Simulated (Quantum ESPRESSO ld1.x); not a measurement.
The numbers below are computed, except where a source is named.
Species: Lr70+. Configuration: [Ar] 3d10 4s2 4p3. Level of theory: scalar-relativistic Kohn-Sham, LDA (Slater exchange, Perdew-Wang correlation), spin-polarised, spherical densities, point nucleus; open shells are filled with parallel spins first (ld1.x of Quantum ESPRESSO 7.5).

Normalised radial functions P(r) = r R(r), r in bohr:

r,3p down,3d up,4s down
0.0004873,0.0110,0.0000,0.3228
0.0006145,0.0158,0.0001,0.3694
0.0007812,0.0230,0.0001,0.4227
0.0009851,0.0330,0.0002,0.4783
0.001252,0.0478,0.0003,0.5389
0.001579,0.0684,0.0006,0.5983
0.002008,0.0988,0.0012,0.6569
0.002532,0.1406,0.0021,0.7053
0.003193,0.1990,0.0038,0.7382
0.004059,0.2832,0.0071,0.7449
0.005119,0.3947,0.0130,0.7120
0.006508,0.5492,0.0239,0.6212
0.008207,0.7427,0.0429,0.4636
0.01043,0.9902,0.0778,0.2178
0.01316,1.2659,0.1362,-0.0967
0.01659,1.5494,0.2338,-0.4604
0.02109,1.7902,0.3982,-0.8232
0.0266,1.8786,0.6443,-1.0565
0.03382,1.6931,1.0142,-1.0387
0.04265,1.1328,1.4902,-0.6620
0.05422,0.1243,2.0690,0.0936
0.06838,-1.1288,2.6117,0.9585
0.08623,-2.3197,2.9746,1.5190
0.1096,-3.0267,2.9762,1.2818
0.1382,-2.9162,2.5365,0.1345
0.1757,-2.1060,1.7482,-1.4447
0.2216,-1.1319,0.9499,-2.3937
0.2818,-0.4090,0.3643,-2.1990
0.3553,-0.0981,0.0966,-1.2801
0.4481,-0.0137,0.0155,-0.4635
0.5697,-0.0009,0.0012,-0.0905
0.7184,0.0000,0.0000,-0.0094

3p down: eigenvalue -10552.2 eV, 1 radial node at r = 0.0556 bohr, <r> = 0.128 bohr, 90 % of the charge inside 0.192 bohr. 3d up: eigenvalue -9379.6 eV, 0 radial nodes, <r> = 0.117 bohr, 90 % of the charge inside 0.180 bohr. 4s down: eigenvalue -6000.7 eV, 3 radial nodes at r = 0.0123, 0.0528, 0.141 bohr, <r> = 0.242 bohr, 90 % of the charge inside 0.342 bohr.

The run behind this took 1.6 s of wall time on one thread (processor not recorded).
